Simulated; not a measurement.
The numbers below are computed, except where a source is named.
Fr I, 87 electrons, occupied as [Rn] 7s1.

Level of theory: Dirac Kohn-Sham, LDA (Slater exchange, Perdew-Wang correlation), spin-unpolarised, spherical densities, finite nucleus; Fermi nuclear charge, rms radius 5.6951 fm (a radial shooting solver on a logarithmic mesh with Libxc functionals).

Energy parts (eV):
total: -661395.28
kinetic: 787121.91
electron-nucleus: -1687978.25
Hartree: 250894.67
exchange-correlation: -11433.61

Orbitals (lengths in bohr, moments of r in powers of bohr):
orbital  occ.  eigenvalue (eV)      <r>  small-component weight
1s1/2       2        -101024.3  0.01481                1.12e-01
2s1/2       2        -18466.01  0.06152                2.61e-02
2p1/2       2        -17790.73  0.05013                2.62e-02
2p3/2       4        -14885.01  0.05968                2.26e-02
3s1/2       2        -4553.821   0.1600                8.86e-03
3p1/2       2        -4243.779   0.1507                8.82e-03
3p3/2       4        -3584.599   0.1680                7.77e-03
3d3/2       4        -3076.835   0.1453                7.67e-03
3d5/2       6        -2939.335   0.1505                7.40e-03
4s1/2       2        -1100.465   0.3503                3.14e-03
4p1/2       2        -962.7839   0.3497                3.04e-03
4p3/2       4        -795.7675   0.3853                2.63e-03
4d3/2       4        -571.8035   0.3852                2.43e-03
4d5/2       6        -540.7161   0.3962                2.33e-03
4f5/2       6        -247.5946   0.3945                1.98e-03
4f7/2       8        -239.9702   0.4002                1.94e-03
5s1/2       2        -220.6440   0.7503                9.37e-04
5p1/2       2        -169.8472   0.7886                8.48e-04
5p3/2       4        -133.7948   0.8720                7.13e-04
5d3/2       4         -60.3235    1.017                5.25e-04
5d5/2       6         -55.3311    1.050                4.95e-04
6s1/2       2         -28.4552    1.763                1.94e-04
6p1/2       2         -15.7519    2.052                1.41e-04
6p3/2       4         -11.1318    2.356                1.07e-04
7s1/2       1          -2.3337    5.396                1.85e-05

The highest occupied level is 7s1/2 at -2.334 eV. For comparison, the ionisation energy in NIST's Atomic Spectra Database is 4.073 eV (measured). In exact Kohn-Sham theory the highest level is minus the ionisation energy, but local and semilocal functionals leave it too shallow, through self-interaction and a potential that decays too fast; potentials with the right tail come closer. The electron density at the nucleus is 4.069e+06 e/bohr^3.

Beside tabulated values, note that spin-unpolarised runs miss the spin-polarisation part of the exchange energy of open shells.

The calculation behind this took 0.24 s of wall time on one thread (processor not recorded).
